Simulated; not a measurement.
Program: an electronic-structure code. Geometries: PBE0-D4/def2-TZVP. ΔE: electronic, gas phase. CCSD(T)/CBS adds triple-zeta CCSD(T) − MP2 to the extrapolated MP2 energy (def2 sets, frozen cores). This one scheme is used for every species. Functionals use def2-TZVPP. B3LYP here is the variant with VWN-RPA as its local correlation; programs differ in this. One conformer a species, not always the lowest.

`C[O][Al]([F])[O][SiH3]` + `CO[Si](O)(O)O` → `CO[Si](O)(O)O[SiH3]` + `C[O][Al]([OH])[F]`  (ligand exchange at the Si–O bond)

```csv
level,ΔE (kJ/mol),difference from CCSD(T)/CBS
PBE-D4,-5.1,-0.7
r2SCAN-D4,-3.6,0.8
PBE0-D4,-4.5,-0.1
B3LYP-D4,-6.4,-2.0
ωB97X-V,-4.7,-0.3
ωB97M-V,-4.8,-0.4
B2PLYP,-3.3,1.1
PBE,-2.7,1.7
r2SCAN,-2.8,1.6
PBE0,-2.3,2.1
B3LYP,-2.6,1.8
HF/def2-TZVPP,-1.7,2.7
MP2/def2-TZVPP,-4.2,0.2
SCS-MP2/def2-TZVPP,-3.5,0.9
CCSD/def2-TZVPP,-3.7,0.7
CCSD(T)/def2-TZVPP,-4.2,0.2
HF/def2-QZVPP,-1.7,2.7
MP2/def2-QZVPP,-4.3,0.1
SCS-MP2/def2-QZVPP,-3.7,0.7
HF/CBS(def2),-1.7,2.7
MP2/CBS(def2),-4.4,0.0
CCSD/CBS(def2),-4.0,0.4
CCSD(T)/CBS,-4.4,0
```

Largest T1 diagnostic among the species: 0.012.

The D4 term adds −3.8 kJ/mol with B3LYP and −2.3 kJ/mol with PBE0; it sums over pairs of atoms, weighted by their polarisabilities, and B3LYP, whose exchange is more repulsive, gets the larger term.

CCSD(T)/CBS has its own doubt, a few kJ/mol and more with outer-core shells, so smaller differences from it don't rank the levels.

Wall-clock times of runs on species here (9 to 15 atoms): PBE-D4/def2-TZVPP single point (4 runs), 1.9 to 3.2 s each on 2 to 4 threads, plus one NVIDIA H100 GPU for 2 of the runs; PBE0-D4/def2-TZVP vibrational analysis (2 runs), 3.2 to 4 min each on 2 to 4 threads. They ran on AMD EPYC 7R13 or Arm Neoverse V2 (where recorded). Some hosts and some GPUs were shared with other jobs. The program was a development build.
